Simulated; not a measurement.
Values are calculated unless marked as measured or tabulated.
Kinetic energies: the exact non-interacting value of the Kohn-Sham orbitals and orbital-free approximations, as 100 (|E| - |E exact|)/|E exact|, negative where the magnitude is too small. Species: Bk64+ [Ar] 3d10 4s2 4p3; Ne [Ne]; As4+ [Ar] 3d10 4s1. Code: a radial shooting solver on a logarithmic mesh with Libxc functionals. Model: non-relativistic Kohn-Sham, exchange-only LDA, spin-polarised, spherical densities, point nucleus. Every spin shell is full or empty, so the densities are truly spherical. Functionals are evaluated on that one density, not self-consistently.

functional         Bk64+       Ne     As4+
exact (hartree)  25570.6  127.491  2225.89
Thomas-Fermi       -4.91    -8.61    -6.11
von Weizsacker    -61.65   -29.88   -52.17
TF + vW           +33.44   +61.51   +41.72
LC94               +0.06    -0.24    -0.04
APBEK              +0.09    -0.10    +0.04
Perdew 92          -0.64    -0.80    -0.79
Thakkar            -0.67    -0.27    -0.52
DePristo-Kress     -0.13    -0.47    -0.14

Cost: 3 timed runs behind this took 0.13 to 0.22 s of wall time each, on one thread (processor not recorded).
